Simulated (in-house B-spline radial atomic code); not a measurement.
# Removing one electron from the astatine ion At¹⁷⁺

Closed shell [Xe] 4f14. Computed with a B-spline radial code for spherical atoms: Koopmans values of Dirac-Hartree-Fock plus a diagonal self-energy, in second order or with its direct term screened (direct RPA, with the hole-particle interaction, or full time-dependent Hartree-Fock), linearised in energy; no-pair Dirac-Coulomb Hamiltonian, finite nucleus. Shifts add to the Koopmans value (the ΔSCF shift is orbital relaxation alone); the final value takes TDHF screening with Breit and QED.

Command:
```bash
python run_mb.py task.json out
```
Settings (nuclear radius in fm, box in bohr, cutoff in hartree):
```
basis_form          2
Z                   85
core_configuration  [Xe] 4f14
rms_radius          5.53912
mass_number         210
speed_of_light      137.036
box_radius          5.188
lmax                7
intervals           59
virtual_cutoff      28900.0
```

Cost of the run: 2 min on 1 thread of Intel(R) Xeon(R) Platinum 8259CL CPU @ 2.50GHz (shared host).

Energies in eV:

```csv
subshell,Koopmans,ΔSCF shift,second order,direct RPA,hole-particle,TDHF,Breit + QED,final
5p3/2,439.04,-0.601,?,?,?,?,?,?
5p1/2,476.00,-0.770,0.817,0.918,0.787,0.813,-0.775,476.03
```

Task: What does the self-energy do to 5p3/2?

Result: It shifts the removal energy by 1.190 eV in second order, 1.019 with direct RPA, 1.024 with the hole-particle term and 1.071 with TDHF screening (quasi-particle weight 0.989); Breit and QED add -0.390 eV. The final value is 439.72 eV, against 452 ± 22 eV (NIST, tabulated theory).
